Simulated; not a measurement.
All-electron atom: the cerium ion Ce3+ in [Xe] 4f1 (the NIST ground configuration). All-electron calculation, scalar-relativistic Kohn-Sham, exchange-only B88, spin-polarised, spherical densities, finite nucleus; open shells are filled with parallel spins first (spin-orbit coupling, left out, can overturn this in heavy ions); Fermi nuclear charge, rms radius 4.8771 fm. Program: a radial shooting solver on a logarithmic mesh with Libxc functionals.

Local quantities along the radius. ELF = 1/(1 + alpha^2) is the electron localisation function; alpha = (tau - tau_W)/tau_unif compares the Pauli kinetic energy density with that of the uniform gas (summed over spins); r v_xc is r times the local exchange-correlation potential of spin up (hartree bohr); -r V(r) is the screened charge that the Kohn-Sham potential of spin up presents (atomic units); 4 pi r^2 rho is in e/bohr. tau is taken from the large components.

r (bohr)	ELF	alpha	r v_xc	-r V(r)	4 pi r^2 rho
0.001329	0.999	0.02420	-0.1234	57.63	4.466
0.001535	0.999	0.02462	-0.1323	57.57	5.660
0.001772	0.999	0.02524	-0.1427	57.49	7.147
0.002047	0.999	0.02610	-0.1547	57.40	8.986
0.002364	0.999	0.02726	-0.1683	57.30	11.24
0.002752	0.999	0.02886	-0.1846	57.18	14.15
0.003178	0.999	0.03084	-0.2020	57.04	17.48
0.00367	0.999	0.03339	-0.2212	56.89	21.43
0.004239	0.999	0.03669	-0.2424	56.71	26.03
0.004895	0.998	0.04100	-0.2655	56.50	31.31
0.005653	0.998	0.04667	-0.2903	56.26	37.21
0.006529	0.997	0.05424	-0.3167	55.99	43.64
0.00754	0.996	0.06454	-0.3443	55.68	50.40
0.008708	0.994	0.07884	-0.3727	55.33	57.19
0.01006	0.990	0.09918	-0.4013	54.93	63.61
0.01161	0.984	0.1288	-0.4291	54.48	69.19
0.01341	0.971	0.1731	-0.4554	53.96	73.41
0.01549	0.945	0.2409	-0.4792	53.39	75.85
0.01789	0.893	0.3460	-0.4995	52.74	76.26
0.02066	0.795	0.5076	-0.5160	52.02	74.77
0.02386	0.644	0.7438	-0.5289	51.21	71.95
0.02778	0.469	1.064	-0.5402	50.26	68.76
0.03208	0.356	1.345	-0.5521	49.27	67.05
0.03705	0.323	1.448	-0.5727	48.17	68.07
0.04279	0.370	1.304	-0.6146	46.97	72.66
0.04941	0.486	1.028	-0.6806	45.68	80.48
0.05707	0.621	0.7805	-0.7548	44.27	89.70
0.06591	0.717	0.6290	-0.8202	42.74	97.33
0.07612	0.748	0.5807	-0.8672	41.09	100.3
0.0879	0.708	0.6422	-0.8918	39.32	96.91
0.1015	0.585	0.8417	-0.8953	37.44	88.45
0.1172	0.421	1.172	-0.8874	35.46	78.99
0.1354	0.333	1.416	-0.8910	33.39	73.60
0.1564	0.381	1.276	-0.9475	31.28	75.13
0.1806	0.539	0.9252	-1.056	29.15	81.53
0.2086	0.691	0.6684	-1.151	26.98	86.38
0.2409	0.756	0.5675	-1.190	24.81	82.95
0.2804	0.711	0.6372	-1.160	22.55	68.50
0.3238	0.501	0.9977	-1.075	20.45	50.11
0.374	0.244	1.759	-0.9768	18.39	35.89
0.4319	0.221	1.879	-0.9436	16.41	30.99
0.4988	0.459	1.087	-1.099	14.60	33.44
0.5761	0.703	0.6492	-1.232	12.85	36.48
0.6653	0.759	0.5637	-1.261	11.17	34.68
0.7684	0.683	0.6813	-1.210	9.643	27.83
0.8874	0.489	1.023	-1.111	8.317	19.55
1.025	0.304	1.512	-1.013	7.191	13.34
1.184	0.295	1.546	-0.9680	6.268	10.11
1.367	0.483	1.035	-0.9905	5.546	8.642
1.579	0.703	0.6503	-0.9988	4.958	7.349
1.823	0.788	0.5192	-0.9454	4.473	5.566
2.105	0.764	0.5557	-0.8385	4.091	3.565
2.431	0.639	0.7519	-0.7000	3.804	1.887
2.831	0.383	1.269	-0.5505	3.584	0.7697
3.269	0.138	2.497	-0.4294	3.439	0.2609
3.775	0.027	5.947	-0.3342	3.336	0.06886
4.36	0.003	17.69	-0.2586	3.259	0.01374
5.035	0.000	68.70	-0.1976	3.198	0.002007
5.815	0.000	361.4	-0.1509	3.151	0.0002083

On this mesh the ELF has minima near r = 0.037, 0.14, 0.43, 1.2 bohr, which separate the shells, and maxima near 0.076 (0.75), 0.24 (0.76), 0.67 (0.76), 1.8 (0.79).

The calculation behind this took 0.34 s of wall time on one thread of Arm Neoverse N1. The host was shared with other jobs.
